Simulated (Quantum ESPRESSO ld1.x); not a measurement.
The plutonium ion Pu4+, 90 electrons, occupied as [Rn] 5f3 6d1 (not the ground configuration). All-electron calculation, scalar-relativistic Kohn-Sham, LDA (Slater exchange, VWN5 correlation), spin-unpolarised, spherical densities, point nucleus. Program: ld1.x of Quantum ESPRESSO 7.5.

Unscreened Slater integrals over Kohn-Sham orbitals (hartree).

F0(6d,6d): 0.40820
F2(6d,6d): 0.22300
F4(6d,6d): 0.15182
F0(6d,5f): 0.49017
F2(6d,5f): 0.17711
F4(6d,5f): 0.097252
G1(6d,5f): 0.093372
G3(6d,5f): 0.075017
G5(6d,5f): 0.058129
F0(6d,6p): 0.45930
F2(6d,6p): 0.23034
G1(6d,6p): 0.25615
G3(6d,6p): 0.16306
F0(6d,6s): 0.48024
G2(6d,6s): 0.13320
F0(6d,5d): 0.51365
F2(6d,5d): 0.12840
F4(6d,5d): 0.057605
G0(6d,5d): 0.023994
G2(6d,5d): 0.031561
G4(6d,5d): 0.027261
F0(5f,5f): 0.76179
F2(5f,5f): 0.38411
F4(5f,5f): 0.25213
F6(5f,5f): 0.18550
F0(5f,6p): 0.61702
F2(5f,6p): 0.27983
G2(5f,6p): 0.18178
G4(5f,6p): 0.13620
F0(5f,6s): 0.69744
G3(5f,6s): 0.22257
F0(5f,5d): 0.87916
F2(5f,5d): 0.42262
F4(5f,5d): 0.27357
G1(5f,5d): 0.50380
G3(5f,5d): 0.31211
G5(5f,5d): 0.22305
F0(6p,6p): 0.54968
F2(6p,6p): 0.30241
F0(6p,6s): 0.59465
G1(6p,6s): 0.37355
F0(6p,5d): 0.66570
F2(6p,5d): 0.22914
G1(6p,5d): 0.067552
G3(6p,5d): 0.065243
F0(6s,6s): 0.65957
F0(6s,5d): 0.77276
G2(6s,5d): 0.13532
F0(5d,5d): 1.0759
F2(5d,5d): 0.57035
F4(5d,5d): 0.38911

Derived for the open shells (J is the average intra-shell exchange parameter used in DFT+U). 5f: F4/F2 = 0.656, F6/F2 = 0.483, J = (286 F2 + 195 F4 + 250 F6)/6435 = 0.03192 hartree. 6d: Racah B = F2/49 - 5 F4/441 = 0.002830 hartree, C = 35 F4/441 = 0.01205 hartree, C/B = 4.26, F4/F2 = 0.681, J = (F2 + F4)/14 = 0.02677 hartree.

Timing: the calculation behind this took 1.2 s of wall time on one thread (processor not recorded).
